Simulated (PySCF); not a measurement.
Match the calculated data to a structure.

All candidates are C6H6F2O.

- Rotational structure: rotational constants A, B, C: 5.237, 0.790, 0.726 GHz [GFN2-xTB]
- Dipole: 1.89 D [wB97X-D/def2-SVPD]
- UV, first state: lowest singlet excitation: 5.94 eV (209 nm, f = 0.514) [TDDFT wB97X-D/def2-SVPD]
- 13C NMR: chemical shifts (computed TMS as zero) by class: 164.9 (1 C), 143.5 (1 C), 122.2 (1 C), 116.0 (1 C), 103.4 (1 C), 42.5 (1 C) ppm [GIAO PBE0/pcSseg-1]
- Triplet: lowest triplet excitation (Tamm–Dancoff): 3.63 eV [TDA wB97X-D/def2-SVPD]
- NMR, other nuclei: isotropic shieldings of nuclei other than C and H, by class: 139 (1 O), 271 (2 F) ppm [GIAO PBE0/pcSseg-1]
- 1H NMR: chemical shifts (computed TMS as zero) by class: 6.75 (1 H), 5.41 (1 H), 5.19 (1 H), 4.93 (1 H), 3.28 (2 H) ppm [GIAO PBE0/pcSseg-1]

The electronic properties come from PySCF, for the isolated species, density fitting. Levels stand in brackets. Geometry: GFN2-xTB, one conformer, isolated molecule. Each NMR value is the plain mean over a class of atoms that symmetry, rotation or inversion makes alike.

Question: Which candidate is it?
A. `CC1=C(F)OC(F)=CC1`
B. `C/C(=C\CF)C(F)=C=O`
C. `FC/C(F)=C1/C=CCO1`
D. `C=C1C=C(OC(F)F)C1`

Answer: D. It is `C=C1C=C(OC(F)F)C1`. Numbering: `[CH2:1]=[C:2]1[CH:3]=[C:4]([O:5][CH:6]([F:7])[F:8])[CH2:9]1`. Its formula, C6H6F2O, gives 3 degrees of unsaturation: 1 ring and 2 π bonds in the structure found. 6 carbons fall into 6 classes; from least to most shielded: vinylic carbon bearing oxygen [C4] (164.9 ppm), fully substituted alkene carbon [C2] (143.5 ppm), CHF2 carbon [C6] (122.2 ppm), alkene CH carbon [C3] (116.0 ppm), terminal =CH2 carbon [C1] (103.4 ppm), allylic carbon [C9] (42.5 ppm). Hydrogen classes from least to most shielded: 1 H on a CHF2 carbon, C6 (6.75 ppm), 1 H on an alkene CH carbon, C3 (5.41 ppm), 1 H on a terminal =CH2 carbon, C1 (5.19 ppm), 1 H on a terminal =CH2 carbon, C1 (4.93 ppm), 2 H on an allylic carbon, C9 (3.28 ppm). The other shieldings belong to: 139 ppm, ether oxygen [O5]; 271 ppm, fluorine of a CF2 group [F7/F8]. The optimised geometry has point group C1 and is an asymmetric top.

The others, at the same levels:
- `C/C(=C\CF)C(F)=C=O` fails: its computed 13C shifts are 270.3 (1 C), 133.2 (1 C), 128.5 (1 C), 123.9 (1 C), 87.0 (1 C), 13.1 (1 C) ppm, 1H shifts are 6.05 (1 H), 5.80 (2 H), 1.45 (3 H) ppm and lowest singlet excitation is 2.40 eV (517 nm, f = 0.000) (against 5.94 eV).
- `CC1=C(F)OC(F)=CC1` fails: its computed 13C shifts are 165.4 (1 C), 160.4 (1 C), 87.9 (1 C), 78.4 (1 C), 31.1 (1 C), 15.3 (1 C) ppm, 1H shifts are 4.35 (1 H), 2.97 (2 H), 1.72 (3 H) ppm and rotational constant A is 2.857 GHz (against 5.237 GHz).
- `FC/C(F)=C1/C=CCO1` fails: its computed 13C shifts are 162.6 (1 C), 150.2 (1 C), 139.5 (1 C), 130.4 (1 C), 82.7 (1 C), 81.1 (1 C) ppm, 1H shifts are 6.85 (1 H), 6.40 (1 H), 5.50 (2 H), 5.37 (2 H) ppm and rotational constant A is 3.054 GHz (against 5.237 GHz).

Each candidate is one conformer, not necessarily the lowest. Dipoles, sizes and rotational constants follow the conformer. The torsions of the flexible species, by atom-mapped SMILES:
- `[CH2:1]=[C:2]1[CH:3]=[C:4]([O:5][CH:6]([F:7])[F:8])[CH2:9]1`: C3–C4–O5–C6 4°, C4–O5–C6–F7 165°
- `[CH3:1]/[C:2](=[CH:3]\[CH2:4][F:5])[C:6]([F:7])=[C:8]=[O:9]`: C2–C3–C4–F5 179°, C1–C2–C6–F7 180°
- `[F:1][CH2:2]/[C:3]([F:4])=[C:5]1/[CH:6]=[CH:7][CH2:8][O:9]1`: F1–C2–C3–F4 -93°

Time and hardware: 8 timed runs behind this (inputs of 15 atoms) needed 25 to 98 s of wall time each (median 45 s), on one thread of various Arm Neoverse processors. Among them: PBE0/pcSseg-1 NMR shielding (4 runs), 25 to 46 s each; TDDFT PBE0/def2-SVPD, 44 s; TDDFT wB97X-D/def2-SVPD (2 runs), 61 to 98 s each. This isn't a like-for-like benchmark. The hosts were shared with other jobs, which can slow a run.
